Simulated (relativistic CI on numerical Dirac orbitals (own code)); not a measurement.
Calculated at this level of theory: Dirac-Coulomb-Breit CI, orbitals from a KLI potential per configuration, model QED, unscaled Slater integrals (own radial code, finite nucleus).

The strongest absorption lines from the ground level of an ion, among the configurations computed and to levels below about 635 eV (vacuum wavelength in nm, gf): 1.9531 (1.7), 1.9552 (1.8), 1.9566 (0.32), 1.9618 (0.15), 1.9691 (0.23), 1.9778 (0.089), 1.9955 (0.07), 2.9931 (2.5).

Problem. Which ion is it?
A. Es³⁸⁺
B. Es⁴⁰⁺
C. Cm³⁷⁺
D. No⁴³⁺

Solution. B. Es⁴⁰⁺ has 59 electrons and the ground level 4s2.4p6.4d10.4f13 2F°_7/2; the strongest line goes to 4s2.4p6.4d9.4f14 2D_5/2. The pattern of lines fixes the number of electrons, and along that sequence the line energies rise steadily with the charge (about as its square where n changes within one kind of shell, about linearly where n is kept but much faster in heavy ions where fine structure, which grows about as Z⁴, sets the gap, and irregularly where shells cross), which fixes Z. Configurations outside the model, such as inner-shell arrays, can give stronger lines. At this charge energies of transitions that change n are usually good to better than 1 %, and those within a shell (Δn = 0) to a few per cent.

LS names give the leading component of a level, which can be under half, so a name can repeat, a term be missing and a line seem to break the LS rules.

The run behind this needed 2.3 s of wall time on one thread (processor not recorded).
